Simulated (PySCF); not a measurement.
HO3S, SMILES [O-][S+]([O-])O, charge -1. Atoms are numbered in the order given.

```xyz
5

O     -0.2799     1.3841     0.1904
S     -0.2254    -0.0245    -0.3669
O     -0.9489    -1.0020     0.5148
O      1.4693    -0.3744    -0.0445
H      1.6814     0.3300     0.5844
```
Charge -1, spin multiplicity 1.

Geometry: PBE0-D3(BJ)/def2-SVPD. The values are those of a single conformer.

The numbers are results of PBE/def2-TZVPD (PySCF), not measurements.

Mulliken values depend strongly on the basis, most of all with diffuse functions as here. ESP charges are fitted to the potential on shells at 1.4 to 2.0 van der Waals radii. Atomic charges (e):

```csv
atom,Mulliken,meta-Löwdin,ESP fit,IAO
O1,-0.57,-0.89,-0.51,-0.97
S2,0.27,1.22,0.19,1.41
O3,-0.50,-0.87,-0.44,-0.95
O4,-0.44,-0.76,-0.61,-0.81
H5,0.25,0.29,0.37,0.32
```
